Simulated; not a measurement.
Reactions of CH$_{6}$AlBO, SMILES `OC[BH][AlH2]`.

Isolated molecules relaxed with PBE0-D4/def2-TZVP; ΔE leaves out vibrations. CCSD(T)/CBS adds triple-zeta CCSD(T) − MP2 to the extrapolated MP2 energy (def2 sets, frozen cores). This one scheme is used for every species. Functionals use def2-TZVPP. For Br, Se outer-core shells are correlated without core-valence functions, which leaves a few kJ/mol of doubt a bond. Scalar relativity is left out up to krypton. One conformer a species, not always the lowest. Close contacts that the SMILES don't draw, and that count in the energies: O···B 1.68 Å in `BCO`; Al···F 2.14 Å in `FC[BH][AlH2]`; S···Al 2.54 Å in `[AlH2][O]CS`.

```
                                             reaction  r2SCAN-D4 (kJ/mol)
            `OC[BH][AlH2]` + HBr → `OCBBr` + `[AlH3]`                -127
`OC[BH][AlH2]` + `C[SeH]` → `C[Se][BH][AlH2]` + CH₃OH                -115
               `OC[BH][AlH2]` + H₂ → `BCO` + `[AlH3]`                 -47
          `OC[BH][AlH2]` + H–F → `FC[BH][AlH2]` + H₂O                 -34
     `OC[BH][AlH2]` + `CCC` → `CCC[BH][AlH2]` + CH₃OH                   3
       `OC[BH][AlH2]` + `OCS` → `[AlH2][O]CS` + `BCO`                -212
         `OC[BH][AlH2]` + H–F → `F[BH][AlH2]` + CH₃OH                -130
           `OC[BH][AlH2]` + H–F → `[F][AlH2]` + `BCO`                -227
            `OC[BH][AlH2]` + H₂ → `C[BH][AlH2]` + H₂O                -114
             `OC[BH][AlH2]` + H₂O → `OBCO` + `[AlH3]`                -180
```

Give the CCSD(T)/CBS values in the same order. (Best estimate.)

The program gave: -128, -117, -48, -25, 0, -198, -126, -221, -123, -175 kJ/mol.

Largest T1 diagnostic: 0.014, for `C[Se][BH][AlH2]`.

Wall times of runs on species here (2 to 15 atoms): PBE0-D4/def2-TZVPP single point (20 runs), 0.05 to 4.5 s each; r2SCAN-D4/def2-TZVPP single point (20 runs), 0.2 to 7.5 s each; PBE0-D4/def2-TZVP relaxation (20 runs), 0.15 s to 1.7 min each; CCSD(T)/def2-TZVPP single point (20 runs), 0.1 s to 14 min each; PBE0-D4/def2-TZVP vibrational analysis (19 runs), 0.15 s to 3.9 min each. They ran on 2 to 4 threads of various AMD EPYC, Arm Neoverse and Intel Xeon processors (where recorded). Some hosts were shared, and the program was a development build.
